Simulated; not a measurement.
Isolated molecules relaxed with PBE0-D4/def2-TZVP; ΔE leaves out vibrations. CBS: MP2 limit from def2 TZ/QZ plus the TZ coupled-cluster correction, frozen cores. Each species was taken in one conformer, which may not be the lowest.

`C[BH][AlH][SiH2]C` + `F[SiH](F)Cl` → `C[BH][AlH][F]` + `C[SiH2][SiH](F)Cl`  (redistribution)

`C[BH][AlH][SiH2]C`:

Z-matrix (Å, degrees):
```
C
B 1 1.559
H 1 1.105 2 103.2
H 1 1.091 2 117.4 3 116.8
H 1 1.094 2 113.9 3 -113.0
Al 2 2.125 1 126.9 3 -97.5
H 2 1.208 1 115.2 3 76.8
Si 6 2.469 2 121.4 1 83.5
H 6 1.599 2 121.2 1 -97.5
C 8 1.886 6 114.2 2 -1.2
H 8 1.496 6 109.9 2 121.3
H 8 1.497 6 109.4 2 -123.2
H 10 1.092 8 110.8 6 60.3
H 10 1.092 8 111.1 6 -179.5
H 10 1.093 8 110.8 6 -59.3
```

`F[SiH](F)Cl`:

Z-matrix (Å, degrees):
```
Si
F 1 1.577
Cl 1 2.018 2 109.0
F 1 1.577 2 107.6 3 118.1
H 1 1.465 2 109.8 3 -122.4
```

`C[BH][AlH][F]`:

```xyz
9

C     0.682   -0.425    1.211
B     0.587    0.196   -0.211
Al   -1.156    0.246   -1.438
F    -2.244    1.474   -1.182
H     0.496    0.457    1.854
H    -0.070   -1.165    1.490
H     1.678   -0.777    1.492
H     1.578    0.752   -0.611
H    -1.550   -0.758   -2.605
```

`C[SiH2][SiH](F)Cl`:

```xyz
11

C    -0.903   -0.520    1.367
Si   -0.799   -0.133   -0.461
Si    1.384    0.490   -1.028
F     2.391   -0.723   -0.756
Cl    1.953    2.041    0.195
H    -0.591    0.343    1.959
H    -0.255   -1.361    1.621
H    -1.926   -0.778    1.648
H    -1.680    1.010   -0.829
H    -1.188   -1.305   -1.292
H     1.613    0.934   -2.424
```

```
            species  MP2/CBS(def2) energy (Eh)
`C[BH][AlH][SiH2]C`                 -637.87243
      `F[SiH](F)Cl`                 -949.18324
    `C[BH][AlH][F]`                 -407.64608
`C[SiH2][SiH](F)Cl`                -1179.42409
```

**Question.** Work out ΔE.

**Answer.** ΔE = (-407.64608) + (-1179.42409) − (-637.87243) − (-949.18324) = -0.01450 Eh = -38.1 kJ/mol. CCSD(T)/CBS gives -33.0 kJ/mol.

Largest T1 diagnostic among the species: 0.012.

Wall-clock times of runs on species here (5 to 15 atoms): PBE0-D4/def2-TZVP relaxation (4 runs), 26 s to 2.1 min each on 2 to 4 threads; PBE0-D4/def2-TZVP vibrational analysis (2 runs), 52 to 88 s each on 2 threads. They ran on Arm Neoverse V1 or Arm Neoverse V2 (where recorded). Some hosts were shared, and the program was a development build.
